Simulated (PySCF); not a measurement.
Calculation: B3LYP-D3(BJ)/def2-TZVP // BP86-D3(BJ)/def2-SVP run with PySCF 2.14.0. Isolated molecules, 0 K electronic values unless said otherwise. One relaxed conformer stands for a flexible species; it need not be the lowest. B3LYP has the VWN-RPA correlation part, as in Gaussian. 

Reference species: [Zr(formamidinato)(OH)3] (neutral, multiplicity 1).

- coordination number: 6
- HOMO: -6.52 eV

Changed species: [Zr(formamidinato)(F)3] (X = F; the reference has X = OH).

**Question.** Give the shifts of the coordination number and HOMO.

**Answer.** the coordination number hardly moves; the HOMO decreases by 0.96 eV, to -7.48 eV.
